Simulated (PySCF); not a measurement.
C6H6F2N (doublet state).
Z-matrix (Å and degrees, GFN2-xTB geometry), rows numbered from 1:
```
F 
C   1  1.3239
F   2  1.3298  1  110.39
C   2  1.3376  1  125.92  3   178.15
N   4  1.3147  2  147.48  1     6.54
C   5  1.4569  4   63.58  2   179.32
C   6  1.4995  4  121.42  5   104.06
C   7  1.5041  6  118.95  4    60.00
C   7  1.4964  6  119.52  4   129.77
H   6  1.0883  4  116.82  5  -104.64
H   7  1.0830  6  113.27  4   -84.01
H   8  1.0795  7  118.04  9  -107.82
H   8  1.0791  7  118.20  9   108.67
H   9  1.0787  7  118.41  8  -108.59
H   9  1.0797  7  117.91  8   107.80
```

The hyperfine couplings belong to this conformer and change with its torsions.

The species is `C1CC1[C@@H]1N=C1[C](F)F` [radical].

Method: PySCF 2.14.0, UKS B3LYP, pcH-1 on C F H N, non-relativistic, mean-field spin-orbit, GIAO. Geometry: GFN2-xTB, one conformer, isolated molecule. GFN2-xTB frequencies show an imaginary mode (31i cm⁻¹), so this geometry is no minimum at that level. The geometry wasn't refined by DFT: couplings that depend on bond lengths, twists or pyramidal angles can differ widely from those at the functional's own minimum. No stability test was run, so a lower SCF solution isn't excluded. ⟨S²⟩ is 0.774 where a pure state has 0.75.

**Question.** The isotropic 19F couplings are +91.8, +87.7 MHz. Assign them to F1; F3.

**Answer.** 
```csv
site,a_iso (MHz),ρ(0) (bohr⁻³),position,distance from N5 (Å),bound to,spin population there,largest |T| (MHz)
F1,+91.8,+0.0218,1 bond from C2,3.24,C2,+0.49,291.7
F3,+87.7,+0.0209,1 bond from C2,3.66,C2,+0.49,296.5
```

**Question.** Match the computed a_iso(13C) values +55.9, -54.7, -10.3, +9.9, +1.7, -0.6 MHz with the sites C2; C4; C6; C7; C8; C9.

**Answer.** 
```tsv
site	a_iso (MHz)	ρ(0) (bohr⁻³)	position	distance from N5 (Å)	spin population	largest |T| (MHz)
C2	+55.9	+0.0498	a main spin site	2.55	+0.49	103.6
C4	-54.7	-0.0487	1 bond from N5	1.31	-0.17	25.0
C6	-10.3	-0.0091	1 bond from N5	1.46	-0.02	2.9
C7	+9.9	+0.0088	2 bonds from N5	2.54	+0.01	3.1
C8	+1.7	+0.0015	3 bonds from N5	3.70	0.00	1.4
C9	-0.6	-0.0005	3 bonds from N5	3.90	0.00	0.5
```

ρ(0) is the spin density at the nucleus and T the dipolar tensor. The Mulliken spin populations are largest on N5 (+0.59), C2 (+0.49) and C4 (-0.17). Main spin sites, with 60 % or more of the largest population: C2, N5; positions count bonds from the nearest.

F1 and F3 aren't averaged: C2 is flat or nearly so (angle sum 360°), and its turn about the short C2–C4 bond (1.34 Å) is taken as slow.

C2, the radical centre as drawn in `F[C](F)C1=N[C@H]1C1CC1`, holds a spin population of +0.49 out of 1.

The run took 2.7 min wall (grids of density and orbitals included) on one thread of an AMD EPYC, no GPU, shared host with 64 logical CPUs at a one-minute load of 58, and the process peaked at 0.97 GiB of memory.
